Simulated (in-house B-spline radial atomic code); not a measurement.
## Ionising Md VII (Md6+) with different functionals

Computed with a B-spline radial code for spherical atoms: four-component Dirac-Coulomb Hamiltonian, Fermi nucleus of rms radius 5.89206 fm, spin-restricted, spherical fractional occupations for the functionals, and exact exchange of hybrids averaged over the configuration. The ionisation energy is the difference of two self-consistent energies, [Rn] 5f9 → [Rn] 5f8, without Breit or QED terms; ε is the level of the shell that loses the electron (mean over j). The electron is taken from both j subshells in proportion to 2j + 1, so the result is a j average, not the step between ground levels.

```tsv
method	rung	ΔSCF (eV)	-ε(5f) (eV)
B97-1	global hybrid	99.67	92.24
PBE0	global hybrid	99.69	92.77
B3LYP	global hybrid	99.64	92.09
HSE06	range-separated hybrid	99.65	92.31
```

(1) Among the functionals, which spreads more, the ΔSCF values or the orbital energies?

(2) How do they compare with the NIST value?

Answers

(1) The orbital energies: ΔSCF values span about 0.05 eV and the orbital energies 0.68 eV; here energy differences depend much less on the functional than eigenvalues do.

(2) NIST lists 96 eV ± 2 (tabulated theory, ground level to ground level). Errors run from +3.64 to +3.69 eV; all lie within about twice that uncertainty, so the table can't rank the methods.

Cost: 4 timed runs behind this needed 5 to 14 s of wall time each, on one thread (processor not recorded).
